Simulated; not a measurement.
Q: The mean radii <r> (bohr) of the occupied orbitals of an atom or ion are listed with their occupations. Calculated with a radial shooting solver on a logarithmic mesh with Libxc functionals: scalar-relativistic Kohn-Sham, SCAN, spin-polarised, spherical densities, finite nucleus; meta-GGA in the generalised Kohn-Sham scheme; Fermi nuclear charge, rms radius of each element as measured or else 0.836 A^(1/3) + 0.57 fm.

orbital  occ.      <r>
1s down     1  0.01240
1s up       1  0.01240
2s up       1  0.05196
2s down     1  0.05196
2p up       3  0.04935
2p down     3  0.04935
3s up       1   0.1342
3s down     1   0.1342
3p up       3   0.1400
3p down     3   0.1400
3d up       5   0.1279
3d down     5   0.1279
4s up       1   0.2888
4s down     1   0.2888
4p up       3   0.3136
4p down     3   0.3136
4d up       5   0.3246
4d down     5   0.3245
4f up       7   0.3158
4f down     7   0.3157
5s up       1   0.5906
5s down     1   0.5896
5p up       3   0.6665
5p down     3   0.6659
5d up       5   0.7701
5d down     5   0.7712
6s up       1    1.293
6s down     1    1.300
6p up       3    1.598
6p down     3    1.606
5f up       7    1.114
5f down     2    1.136

Name the element and its charge. Open shells, if any, are filled with parallel spins first.

A: Z = 98, californium, charge +3: Cf3+ in [Rn] 5f9. The 1s radius gives Z: for a bare nucleus <r> = (2 gamma + 1)/(2Z) with gamma = sqrt(1 - (Z/c)^2), 0.01223 bohr for Z = 98, and screening makes it slightly larger (0.01240 here). The occupations add up to 95, and the charge is Z minus that.

The run behind this took 0.35 s of wall time on one thread (processor not recorded).
